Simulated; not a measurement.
Problem. The mean radii <r> (bohr) of the occupied orbitals of an atom or ion are listed with their occupations. Method: scalar-relativistic Kohn-Sham, SCAN, spin-polarised, spherical densities, finite nucleus; meta-GGA in the generalised Kohn-Sham scheme; Fermi nuclear charge, rms radius of each element as measured or else 0.836 A^(1/3) + 0.57 fm; computed with a radial shooting solver on a logarithmic mesh with Libxc functionals.

| orbital | occ. | <r> |
|---|---|---|
| 1s up | 1 | 0.01240 |
| 1s down | 1 | 0.01240 |
| 2s up | 1 | 0.05196 |
| 2s down | 1 | 0.05196 |
| 2p up | 3 | 0.04934 |
| 2p down | 3 | 0.04934 |
| 3s up | 1 | 0.1341 |
| 3s down | 1 | 0.1341 |
| 3p up | 3 | 0.1398 |
| 3p down | 3 | 0.1398 |
| 3d up | 5 | 0.1277 |
| 3d down | 5 | 0.1277 |
| 4s up | 1 | 0.2874 |
| 4s down | 1 | 0.2874 |
| 4p up | 3 | 0.3114 |
| 4p down | 3 | 0.3113 |
| 4d up | 5 | 0.3209 |
| 4d down | 5 | 0.3207 |
| 4f up | 7 | 0.3092 |
| 4f down | 7 | 0.3089 |
| 5s up | 1 | 0.5632 |
| 5s down | 1 | 0.5625 |
| 5p up | 3 | 0.6169 |
| 5p down | 3 | 0.6162 |
| 5d up | 2 | 0.6673 |

Name the element and its charge. Open shells, if any, are filled with parallel spins first.

Solution. Z = 98, californium, charge +28: Cf28+ in [Xe] 4f14 5d2. The 1s radius gives Z: for a bare nucleus <r> = (2 gamma + 1)/(2Z) with gamma = sqrt(1 - (Z/c)^2), 0.01223 bohr for Z = 98, and screening makes it slightly larger (0.01240 here). The occupations add up to 70, and the charge is Z minus that.

Run time: the calculation behind this took 0.31 s of wall time on one thread (processor not recorded).
